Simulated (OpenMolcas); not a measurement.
**OpenMolcas run: Yb4+**

Input:

```
&GATEWAY
Coord
1

Yb 0.0 0.0 0.0
Basis=ANO-RCC-VQZP
Group=XYZ
NoMove
AngMom=0.0 0.0 0.0
AMFI
&SEWARD
&RASSCF
FileOrb=start.orb
Symmetry=1
Spin=3
nActEl=12 0 0
Inactive=15 12
Ras2=0 7
CIRoot=21 21 1
SDav=21
CIMx=300
Iter=120 100
PrWF=0.3
OrbListing=Nothing
MaxOrb=0
Atom
>>> COPY $Project.JobIph JOB001
&RASSCF
FileOrb=start.orb
Symmetry=1
Spin=1
nActEl=12 0 0
Inactive=15 12
Ras2=0 7
CIRoot=28 28 1
SDav=28
CIMx=300
Iter=120 100
PrWF=0.3
OrbListing=Nothing
MaxOrb=0
Atom
>>> COPY $Project.JobIph JOB002
&RASSI
NrOfJobIphs=2 21 27
1 2 3 4 5 6 7 8 9 10 11 12 13 14 15 16 17 18 19 20 21
1 2 3 4 5 6 7 8 9 10 11 12 13 14 15 16 17 18 19 20 21 22 23 24 25 26 27
IphNames
JOB001
JOB002
EJob
SpinOrbit
DIPRint=1.0
SOCoupling=1000.0
Subsets=2
MEES
Property=10
'ANGMOM' 1 'ANGMOM' 2 'ANGMOM' 3 'MLTPL  1' 1 'MLTPL  1' 2 'MLTPL  1' 3
'AMFI' 1 'AMFI' 2 'AMFI' 3 'MLTPL  2' 6
SOProperty=3
'ANGMOM' 1 'ANGMOM' 2 'ANGMOM' 3
```

Launched by
```bash
OMP_NUM_THREADS=1 MOLCAS_MEM=2252 MOLCAS_PROJECT=a pymolcas a.inp > a.log  # once for each step of the input, in one work folder
```

A driver script runs the steps one by one and writes start.orb anew before each from the orbitals found so far.

Output, cut to the results:

```
--- SEWARD ---
Basis set label: YB.ANO-RCC...9S8P6D4F3G2H.

      Electronic valence basis set:
      ------------------
      Associated Effective Charge  70.000000 au
      Associated Actual Charge     70.000000 au
      Nuclear Model: Point charge

      Shell  nPrim  nBasis  Cartesian Spherical Contaminant
         s      25       9        X
         p      22       8        X
         d      15       6                 X
         f      11       4                 X
         g       4       3                 X
         h       2       2                 X
                  Relativistic Douglas-Kroll-Hess integrals:
                    - DKH order of Hamiltonian: 2
                    - DKH order of Properties : 0
                  Atomic mean-field integrals
--- RASSCF ---
Wave function specifications:
      -----------------------------

      Number of closed shell electrons          54
      Number of electrons in active shells      12
      Max number of holes in RAS1 space          0
      Max nr of electrons in RAS3 space          0
      Number of inactive orbitals               27
      Number of active orbitals                  7
      Number of secondary orbitals             106
      Spin quantum number                      1.0
      State symmetry                             1
Orbital specifications:
      -----------------------

      Symmetry species                           1   2
                                                ag  au
      Frozen orbitals                            0   0
      Inactive orbitals                         15  12
      Active orbitals                            0   7
      RAS1 orbitals                              0   0
      RAS2 orbitals                              0   7
      RAS3 orbitals                              0   0
      Secondary orbitals                        51  55
      Deleted orbitals                           0   0
      Number of basis functions                 66  74
      Number of CSFs                            21
      Number of root(s) required                21
      Iter CI   SX   CI       RASSCF       Energy    max ROT     max BLB   max BLB  Level Ln srch  Step   QN
          iter iter root      energy       change     param      element    value   shift minimum  type update
 Nr of preliminary CI iterations:   1
      Total energies have been shifted. Add               -14000.00 au
        1   1   10    0   -42.52230665    0.00E+00  -1.21E-01*  15  34 2  1.13E+00*  0.00   0.00    SX    NO
        2   1   11    0   -43.17919595   -6.57E-01*  7.25E-02   15  34 2 -6.41E-01*  0.00   0.00    SX    NO
        3   1   11    0   -43.25267787   -7.35E-02*  7.85E-02   13  32 2  6.71E-01*  0.00   0.00    SX    NO
        4   1   11    0   -43.30283632   -5.02E-02* -7.48E-02   15  34 2 -5.79E-01*  0.00   0.00    SX    NO
        5   1   11    0   -43.30414178   -1.31E-03* -3.04E-02   19  38 2  6.15E-01*  0.00   0.50    LS   YES
        6   1   11    0   -43.56456367   -2.60E-01* -1.14E-02   13  32 2  1.15E-01*  0.00   1.22    QN   YES
        7   1   10    0   -43.57353373   -8.97E-03* -2.13E-03   15  34 2 -2.23E-02*  0.00   0.83    QN   YES
        8   1    8    0   -43.57394320   -4.09E-04*  5.14E-05   13  46 2 -7.25E-04*  0.00   0.99    QN   YES
        9   1    7    0   -43.57394368   -4.77E-07*  1.03E-05   15  18 1 -9.42E-05   0.00   0.99    QN   YES
       10   1    5    0   -43.57394368   -5.58E-09   1.60E-06   15  18 1 -1.45E-05   0.00   1.11    QN   YES
      Convergence after 10 iterations
       11   1    5    0   -43.57394368   -9.28E-11   1.60E-06    9  18 1  6.28E-07   0.00   1.11    QN   YES
      Natural orbitals and occupation numbers for root  1
      sym 2:   1.998979   1.523091   1.477931   2.000000   1.477931   1.523091   1.998979
      Natural orbitals and occupation numbers for root  2
      sym 2:   2.000000   1.525720   1.525720   1.998739   1.475541   1.475541   1.998739
      Natural orbitals and occupation numbers for root  3
      sym 2:   1.529480   1.998353   1.472166   1.529480   1.998353   1.472166   2.000000
::    RASSCF root number  1 Total energy: -14043.61313501
::    RASSCF root number  2 Total energy: -14043.61313501
::    RASSCF root number  3 Total energy: -14043.61313501
::    RASSCF root number  4 Total energy: -14043.61313501
::    RASSCF root number  5 Total energy: -14043.61313501
::    RASSCF root number  6 Total energy: -14043.61313501
::    RASSCF root number  7 Total energy: -14043.61313501
...
--- RASSI ---
SPIN-FREE ENERGIES:
  (Shifted by EMIN (a.u.) =     -14043.6131350074)

 SF State       Relative EMIN(au)   Rel lowest level(eV)    D:o, cm**(-1)      L_eff

     1             0.0000000000        0.0000000000              0.0000         5.0
     2             0.0000000000        0.0000000000              0.0000         5.0
     3             0.0000000000        0.0000000000              0.0000         5.0
     4             0.0000000000        0.0000000000              0.0000         5.0
     5             0.0000000000        0.0000000000              0.0000         5.0
     6             0.0000000000        0.0000000000              0.0000         5.0
     7             0.0000000000        0.0000000000              0.0000         5.0
     8             0.0000000000        0.0000000000              0.0000         5.0
     9             0.0000000000        0.0000000000              0.0000         5.0
    10             0.0000000000        0.0000000000              0.0000         5.0
    11             0.0000000000        0.0000000000              0.0000         5.0
    12             0.0391913226        1.0664502162           8601.5011         3.0
    13             0.0391913226        1.0664502162           8601.5011         3.0
    14             0.0391913226        1.0664502162           8601.5011         3.0
    15             0.0391913226        1.0664502162           8601.5011         3.0
    16             0.0391913226        1.0664502162           8601.5011         3.0
    17             0.0391913226        1.0664502162           8601.5011         3.0
    18             0.0391913226        1.0664502162           8601.5011         3.0
    22             0.0448930672        1.2216025913           9852.8894         4.0
    23             0.0448930672        1.2216025913           9852.8894         4.0
    24             0.0448930672        1.2216025913           9852.8894         4.0
...
```

Levels above the lowest, from the spin-orbit matrix, grouped by J:

```csv
Configuration,Term,J,E (cm⁻¹),Measured (cm⁻¹),g,Term weight %,Second
4f¹²,³H,6,0.0,0.0,1.166,99,
4f¹²,³F,4,7292,,1.115,55,35 ¹G
4f¹²,³H,5,9715,9580,1.033,100,
4f¹²,³H,4,15226,14405,0.969,57,33 ³F
4f¹²,³F,3,18317,16372,1.084,100,
4f¹²,³F,2,19610,16877,0.729,83,16 ¹D
4f¹²,¹G,4,25082,24193,0.965,56,32 ³H
4f¹²,¹D,2,37652,,1.098,55,30 ³P
4f¹²,¹I,6,45254,39038,1.001,99,
4f¹²,³P,1,49856,41081,1.501,100,
4f¹²,³P,2,50970,43120,1.341,69,28 ¹D
4f¹²,³P,0,51420,39792,,100,
```

Against the 9 measured excited levels shown (the list in Tchang-Brillet, Wyart, Meftah and Ait Mammar, Atoms 6, 52 (2018)) the mean absolute deviation is 4600 cm-1; the largest miss in energy is 4f¹² ³P₀: computed 51420, measured 39792 cm⁻¹ (+29.2 %).

The pairing of single computed levels and their measured partners. Energies are in cm⁻¹, and the miss is computed minus measured.

```csv
Level,Measured,Computed,Miss,Term weight %,Paired by,Pair
4f¹² ³P₁,41081,49856,+8775,100,name (listed term from a fit),firm
4f¹² ³P₀,39792,51420,+11628,100,name (listed term from a fit),firm
```

"Name" means that the configuration has one term of that name, and list and calculation one level of it with that J. These measured values were read from a digital text, not a scan. As paired, the computed order differs from the listed one for the levels of 4f¹² ³P. The spin-orbit step lacks a higher ¹S term of 4f¹², which would mix with 4f¹² ³P₀ and lower it. The pairing is firm, so the calculation misses by these amounts.

Some high roots are left out of the spin-orbit mixing, which shifts the levels that they would mix with. Computed and measured levels are paired by configuration, term and J, however far they differ. A level stays unpaired where the measured list used here lacks it, where its name finds no single partner or where under 55 % of it is one term. A level without a partner can miss by more than the paired ones, and the real levels can be mixed otherwise than the computed ones. Levels of configurations outside the active space are missing. The first state left out of the spin-orbit step lies near 90000 cm-1 above the lowest spin-free state of the reference (among the parities and spins computed), and the list stops at four fifths of that energy or lower.

The term weight is that of the spin-free term in the level, not the purity of its configuration.

The OpenMolcas run behind this took 16 s on one thread (processor not recorded).
